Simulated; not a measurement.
`[AlH2][SiH]([SiH3])Cl` + `FCS` → `FC[S][AlH2]` + `[SiH3][SiH2]Cl` at 400 K and 1 bar (cleavage of the Al–Si bond).

Isolated molecules relaxed with PBE0-D4/def2-TZVP; ΔE leaves out vibrations. CCSD(T)/CBS adds triple-zeta CCSD(T) − MP2 to the extrapolated MP2 energy (def2 sets, frozen cores). Each species was taken in one conformer, which may not be the lowest. Close contacts that the SMILES don't draw, and that count in the energies: Al···F 2.00 Å in `FC[S][AlH2]`.

```json
{"species": "`[AlH2][SiH]([SiH3])Cl`", "CCSD(T)/CBS energy (Eh)": "-1283.57831", "H − E (kJ/mol)": "167.4", "S (J/(mol·K))": "433.7"}
{"species": "`FCS`", "CCSD(T)/CBS energy (Eh)": "-537.40796", "H − E (kJ/mol)": "122.9", "S (J/(mol·K))": "289.8"}
{"species": "`FC[S][AlH2]`", "CCSD(T)/CBS energy (Eh)": "-780.05455", "H − E (kJ/mol)": "147.7", "S (J/(mol·K))": "347.9"}
{"species": "`[SiH3][SiH2]Cl`", "CCSD(T)/CBS energy (Eh)": "-1040.97629", "H − E (kJ/mol)": "141.5", "S (J/(mol·K))": "352.3"}
```

H − E and S are ideal-gas, rigid-rotor, harmonic terms from PBE0-D4/def2-TZVP, for one conformer and one mirror image of each species. 1 Eh = 2625.50 kJ/mol, R = 8.31446 J/(mol·K).

By hand: ΔE, ΔH, ΔS and ΔG.

ΔE = (-780.05455) + (-1040.97629) − (-1283.57831) − (-537.40796) = -0.04457 Eh = -117.0 kJ/mol. Δ(H − E) = 147.7 + 141.5 − 167.4 − 122.9 = -1.1, so ΔH = -118.1 kJ/mol. ΔS = 347.9 + 352.3 − 433.7 − 289.8 = -23.3 J/(mol·K). ΔG = -118.1 − 400 × (-23.3)/1000 = -108.8 kJ/mol.

By hand: the equilibrium constant, and the temperature at which ΔG would vanish if ΔH and ΔS stayed fixed.

log₁₀ K = −ΔG/(RT ln 10) = 14.2. ΔG = 0 at ΔH/ΔS = 5069 K, far beyond where these terms or the molecules hold.

ΔH outweighs TΔS. A doubt of 5 kJ/mol in ΔE shifts log₁₀ K by 0.7 here. Other conformers and mirror images would add mixing entropy, several J/(mol·K) or more a flexible species. Modes under 60 cm⁻¹, often nearly free rotors, make the harmonic entropy too high. These are equilibria of isolated gas molecules and say nothing of rates. Largest T1 diagnostic: 0.012 (customary marks: 0.02 for closed shells, 0.045 for open ones).

Wall-clock times of runs on species here (6 to 10 atoms): PBE0-D4/def2-TZVP relaxation (4 runs), 13 s to 3.1 min each; PBE0-D4/def2-TZVP vibrational analysis (4 runs), 38 s to 4.3 min each. They ran on 2 threads of AMD EPYC 9R45 or Arm Neoverse V1 (where recorded). Some hosts were shared with other jobs. The program was a development build.
